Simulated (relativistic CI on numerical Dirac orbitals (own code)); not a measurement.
## Line list: Forbidden lines, Og LXXIV

Calculated at this level of theory: Dirac-Coulomb-Breit CI, separate exchange-only KLI orbitals for each configuration, a model potential for QED, unscaled Slater integrals (own radial code, finite nucleus).

Configurations in the expansion (outside the closed core [Ar] 3d10): 4s²4p⁶4d⁹, 4s²4p⁶4d⁸4f, 4s²4p⁵4d¹⁰, 4s²4p⁵4d⁹4f, 4s4p⁶4d¹⁰, 4s²4p⁶4d⁸5s, 4s²4p⁶4d⁷4f5s, 4s4p⁶4d⁹4f, 4s²4p⁶4d⁸5p, 4s²4p⁶4d⁸5d, 4s²4p⁵4d⁹5s, 4s²4p⁶4d⁷5s5p, 4s²4p⁶4d⁸5f, 4s4p⁶4d⁸4f5s, 4s²4p⁵4d⁹5d, 4s²4p⁶4d⁸6p, 4p⁶4d¹⁰4f, 4s²4p⁶4d⁸6f, 4s²4p⁵4d⁹5g, 4s4p⁶4d⁹5p, 4s²4p⁵4d⁹6s, 4s²4p⁶4d⁸7p, 4s²4p⁶4d⁸7f, 4s²4p⁶4d⁷5s², 4s²4p⁶4d⁶4f5s², 4s²4p⁵4d⁷4f5s², 4s4p⁶4d⁷4f5s², 4p⁶4d¹⁰5s, 4p⁵4d¹⁰4f5s. Double excitations out of closed p, d and f shells are left out; levels of such configurations are missing from the list, as are those of other unlisted configurations, and high levels can miss mixing partners.

| λ vac (Å) | Lower | Upper | Type | A (s⁻¹) | E lower (eV) | E upper (eV) |
| --- | --- | --- | --- | --- | --- | --- |
| 58.341 | 4s²4p⁶4d⁸4f ⁴H°13/2 [18] | 4s²4p⁶4d⁸4f ²I°13/2 [63] | M1 | 1.44e+07 | 474.691 | 687.207 |
| 59.082 | 4s²4p⁶4d⁸4f ⁴H°11/2 [9] | 4s²4p⁶4d⁸4f ²I°11/2 [43] | M1 | 2.05e+07 | 416.464 | 626.317 |
| 60.608 | 4s²4p⁶4d⁸4f ²H°9/2 [12] | 4s²4p⁶4d⁸4f ²H°9/2 [46] | M1 | 1.69e+07 | 425.760 | 630.326 |
| 61.339 | 4s²4p⁶4d⁸4f ⁴H°13/2 [18] | 4s²4p⁶4d⁸4f ⁴G°11/2 [60] | M1 | 1.51e+07 | 474.691 | 676.820 |
| 61.547 | 4s²4p⁶4d⁸4f ⁴I°15/2 [15] | 4s²4p⁶4d⁸4f ²K°15/2 [55] | M1 | 1.93e+07 | 469.799 | 671.245 |
| 62.328 | 4s²4p⁶4d⁸4f ⁴G°9/2 [7] | 4s²4p⁶4d⁸4f ²G°9/2 [38] | M1 | 1.63e+07 | 413.929 | 612.850 |
| 62.473 | 4s²4p⁶4d⁸4f ²H°11/2 [20] | 4s²4p⁶4d⁸4f ²H°9/2 [61] | M1 | 2.94e+07 | 478.993 | 677.455 |
| 62.557 | 4s²4p⁶4d⁸4f ²I°13/2 [6] | 4s²4p⁶4d⁸4f ²K°13/2 [37] | M1 | 1.90e+07 | 411.071 | 609.266 |
| 62.673 | 4s²4p⁶4d⁸4f ²H°11/2 [20] | 4s²4p⁶4d⁸4f ⁴G°11/2 [60] | M1 | 1.67e+07 | 478.993 | 676.820 |
| 62.925 | 4s²4p⁶4d⁹ ²D5/2 [1] | 4s²4p⁶4d⁹ ²D3/2 [2] | M1 | 6.34e+07 | 0.000 | 197.035 |
| 62.984 | 4s²4p⁶4d⁸4f ⁴I°15/2 [15] | 4s²4p⁶4d⁸4f ⁴I°13/2 [51] | M1 | 6.99e+07 | 469.799 | 666.650 |
| 63.227 | 4s²4p⁶4d⁸4f ²G°9/2 [17] | 4s²4p⁶4d⁸4f ²G°7/2 [52] | M1 | 4.32e+07 | 471.954 | 668.047 |
| 63.482 | 4s²4p⁶4d⁸4f ⁴H°13/2 [18] | 4s²4p⁶4d⁸4f ⁴H°11/2 [54] | M1 | 5.24e+07 | 474.691 | 669.997 |
| 63.898 | 4s²4p⁶4d⁸4f ²G°7/2 [10] | 4s²4p⁶4d⁸4f ²F°5/2 [39] | M1 | 2.26e+07 | 421.139 | 615.172 |
| 63.922 | 4s²4p⁶4d⁸4f ²I°13/2 [6] | 4s²4p⁶4d⁸4f ⁴I°11/2 [33] | M1 | 7.33e+07 | 411.071 | 605.033 |
| 64.871 | 4s²4p⁶4d⁸4f ²G°9/2 [17] | 4s²4p⁶4d⁸4f ⁴F°9/2 [48] | M1 | 1.98e+07 | 471.954 | 663.079 |
| 65.101 | 4s²4p⁶4d⁸4f ²G°9/2 [22] | 4s²4p⁶4d⁸4f ²H°9/2 [61] | M1 | 3.02e+07 | 487.004 | 677.455 |
| 65.147 | 4s²4p⁶4d⁸4f ⁴H°11/2 [9] | 4s²4p⁶4d⁸4f ⁴H°9/2 [34] | M1 | 6.15e+07 | 416.464 | 606.778 |
| 65.529 | 4s²4p⁶4d⁸4f ²F°7/2 [19] | 4s²4p⁶4d⁸4f ²G°7/2 [52] | M1 | 2.21e+07 | 478.840 | 668.047 |
| 66.270 | 4s²4p⁶4d⁸4f ²H°9/2 [12] | 4s²4p⁶4d⁸4f ²G°9/2 [38] | M1 | 1.80e+07 | 425.760 | 612.850 |

Terms are leading LS components. Brackets give the number of a level in order of energy, since labels repeat. The list gives strong lines, with weight on those to low levels, among the lowest 400 of 3893 levels, so that lines to higher ones, which can be the strongest, are missing. Levels whose partners in the same complex of configurations lie outside the list can be far off, and so can their lines. Rates are taken at the computed energies, electric ones in the length gauge.

At this charge energies of transitions that change n are usually good to better than 1 %, and those within a shell (Δn = 0) to a few per cent.

LS names give the leading component of a level, which can be under half, so a name can repeat, a term be missing and a line seem to break the LS rules.

Timing: the run behind this took 2.8 s of wall time on one thread of Intel Xeon 6975P-C (Granite Rapids). The host was shared with other jobs.
